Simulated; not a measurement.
`CO[SiH2][AlH2]` + `[OH][AlH2]` → `[AlH2][O][SiH2][AlH2]` + CH₃OH at 700 K and 1 bar (ligand exchange at the Si–O bond).

Isolated molecules relaxed with PBE0-D4/def2-TZVP; ΔE leaves out vibrations. CBS: MP2 limit from def2 TZ/QZ plus the TZ coupled-cluster correction, frozen cores. This one scheme is used for every species. One conformer a species, not always the lowest.

| species | CCSD(T)/CBS energy (Eh) | H − E (kJ/mol) | S (J/(mol·K)) |
| --- | --- | --- | --- |
| `CO[SiH2][AlH2]` | -648.52635 | 272.9 | 487.8 |
| `[OH][AlH2]` | -319.03157 | 111.2 | 312.7 |
| `[AlH2][O][SiH2][AlH2]` | -851.94680 | 215.0 | 531.1 |
| CH₃OH | -115.61712 | 170.8 | 288.5 |

H − E and S are ideal-gas, rigid-rotor, harmonic terms from PBE0-D4/def2-TZVP, for one conformer and one mirror image of each species. 1 Eh = 2625.50 kJ/mol, R = 8.31446 J/(mol·K).

Q: By hand: ΔE, ΔH, ΔS and ΔG.

A: ΔE = (-851.94680) + (-115.61712) − (-648.52635) − (-319.03157) = -0.00600 Eh = -15.8 kJ/mol. Δ(H − E) = 215.0 + 170.8 − 272.9 − 111.2 = 1.7, so ΔH = -14.1 kJ/mol. ΔS = 531.1 + 288.5 − 487.8 − 312.7 = 19.1 J/(mol·K). ΔG = -14.1 − 700 × (19.1)/1000 = -27.5 kJ/mol.

Q: By hand: the equilibrium constant, and the temperature at which ΔG would vanish if ΔH and ΔS stayed fixed.

A: log₁₀ K = −ΔG/(RT ln 10) = 2.1. ΔH and −TΔS have one sign here, so there is no such temperature.

TΔS isn't small against ΔH here. A doubt of 5 kJ/mol in ΔE shifts log₁₀ K by 0.4 here. Other conformers and mirror images would add mixing entropy, several J/(mol·K) or more a flexible species. Modes under 60 cm⁻¹, often nearly free rotors, make the harmonic entropy too high. These are equilibria of isolated gas molecules and say nothing of rates. Largest T1 diagnostic: 0.013 (customary marks: 0.02 for closed shells, 0.045 for open ones).

Wall-clock times of runs on species here (5 to 11 atoms): PBE0-D4/def2-TZVP relaxation (4 runs), 2.9 to 75 s each; PBE0-D4/def2-TZVP vibrational analysis (4 runs), 22 s to 3.5 min each. They ran on 2 threads of Arm Neoverse V1 or Arm Neoverse V2 (where recorded). Some hosts were shared, and the program was a development build.
